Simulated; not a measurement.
Two members of one family (Series Mo(O)2X2), computed with an electronic-structure code in the gas phase; def2 core potentials for Mo, no spin–orbit coupling. Binding counts from free atoms in the multiplicity of their measured ground term, without zero-point energy. Names give formal oxidation states. The structures are stationary points that may keep the symmetry of their start.

First: MoO2(OiPr)2 (singlet, charge 0, PBE-D4/def2-SVP geometry).

```xyz
25

Mo   -0.064    0.350    0.263
O    -1.454    0.676    1.197
O     1.034    1.630    0.534
O    -0.500    0.259   -1.553
C    -0.559    1.171   -2.664
C     0.848    1.630   -3.034
C    -1.507    2.322   -2.342
H    -0.983    0.569   -3.500
H     1.303    2.202   -2.198
H     0.820    2.285   -3.928
H     1.498    0.762   -3.260
H    -2.503    1.940   -2.042
H    -1.103    2.939   -1.513
H    -1.637    2.979   -3.226
O     0.689   -1.280    0.787
C     0.725   -2.082    1.981
C    -0.664   -2.636    2.277
C     1.314   -1.271    3.133
H     1.416   -2.921    1.735
H    -1.375   -1.812    2.490
H    -0.633   -3.305    3.161
H    -1.046   -3.218    1.415
H     2.303   -0.857    2.857
H     0.640   -0.429    3.398
H     1.440   -1.906    4.033
```

```csv
level,HOMO (eV),LUMO (eV),gap (eV),binding per atom (eV)
PBE-D4/def2-SVP,-6.82,-2.59,4.23,4.50
PBE-D4/def2-TZVP,-6.90,-2.67,4.23,4.44
r2SCAN-D4/def2-TZVP,-7.26,-2.66,4.60,4.31
PBE0-D4/def2-SVP,-8.47,-1.99,6.48,4.33
PBE0-D4/def2-TZVP,-8.48,-2.00,6.49,4.28
```

Metal–donor distances: 4 × O 1.71 to 1.87 Å.

Second: MoO2(OtBu)2 (singlet, charge 0, PBE-D4/def2-SVP geometry).

| atom | x (Å) | y (Å) | z (Å) |
| --- | --- | --- | --- |
| Mo1 | -0.279 | -0.262 | -0.725 |
| O2 | 0.432 | -1.003 | -2.090 |
| O3 | -1.945 | -0.114 | -1.072 |
| O4 | 0.474 | 1.417 | -0.419 |
| C5 | 0.457 | 2.750 | -0.989 |
| C6 | -0.959 | 3.317 | -0.841 |
| C7 | 1.475 | 3.560 | -0.180 |
| C8 | 0.870 | 2.648 | -2.463 |
| H9 | -1.017 | 4.337 | -1.267 |
| H10 | -1.695 | 2.677 | -1.369 |
| H11 | -1.247 | 3.367 | 0.229 |
| H12 | 1.193 | 3.574 | 0.892 |
| H13 | 1.518 | 4.605 | -0.545 |
| H14 | 2.484 | 3.113 | -0.269 |
| H15 | 0.139 | 2.041 | -3.036 |
| H16 | 1.865 | 2.170 | -2.556 |
| H17 | 0.920 | 3.654 | -2.924 |
| O18 | -0.016 | -1.312 | 0.793 |
| C19 | -0.275 | -2.656 | 1.269 |
| C20 | 0.433 | -3.643 | 0.335 |
| C21 | 0.305 | -2.711 | 2.687 |
| C22 | -1.793 | -2.876 | 1.277 |
| H23 | 0.278 | -4.684 | 0.680 |
| H24 | 0.043 | -3.558 | -0.699 |
| H25 | 1.523 | -3.441 | 0.311 |
| H26 | 1.394 | -2.504 | 2.668 |
| H27 | 0.145 | -3.713 | 3.132 |
| H28 | -0.183 | -1.956 | 3.334 |
| H29 | -2.210 | -2.782 | 0.255 |
| H30 | -2.291 | -2.127 | 1.923 |
| H31 | -2.036 | -3.887 | 1.659 |

**Question.** Estimate the same table for the second.

**Answer.** 
```json
{"level": "PBE-D4/def2-SVP", "HOMO (eV)": "-6.72", "LUMO (eV)": "-2.51", "gap (eV)": "4.21", "binding per atom (eV)": "4.48"}
{"level": "PBE-D4/def2-TZVP", "HOMO (eV)": "-6.80", "LUMO (eV)": "-2.60", "gap (eV)": "4.21", "binding per atom (eV)": "4.43"}
{"level": "r2SCAN-D4/def2-TZVP", "HOMO (eV)": "-7.15", "LUMO (eV)": "-2.58", "gap (eV)": "4.57", "binding per atom (eV)": "4.31"}
{"level": "PBE0-D4/def2-SVP", "HOMO (eV)": "-8.36", "LUMO (eV)": "-1.91", "gap (eV)": "6.45", "binding per atom (eV)": "4.34"}
{"level": "PBE0-D4/def2-TZVP", "HOMO (eV)": "-8.37", "LUMO (eV)": "-1.93", "gap (eV)": "6.44", "binding per atom (eV)": "4.29"}
```

Metal–donor distances: 4 × O 1.71 to 1.87 Å.

Wall times with 25 to 31 atoms in the input: PBE-D4/def2-SVP single point (5 runs), 4.4 to 48 s each; PBE-D4/def2-TZVP single point (4 runs), 8 to 28 s each; r2SCAN-D4/def2-TZVP single point (3 runs), 17 to 48 s each; PBE0-D4/def2-SVP single point (5 runs), 8 to 59 s each; PBE-D4/def2-SVP relaxation (2 runs), 22 to 73 s each; PBE0-D4/def2-TZVP single point (5 runs), 27 s to 1.9 min each. They ran on 4 threads of Arm Neoverse V1 or Arm Neoverse V2. Launch command: `dft run in.yaml --threads 4 --pin off --events-out ev --progress --plain --max-ram 6963MiB`. The times give a sense of scale, and aren't a controlled comparison. The hosts were shared, and the program was a development build.
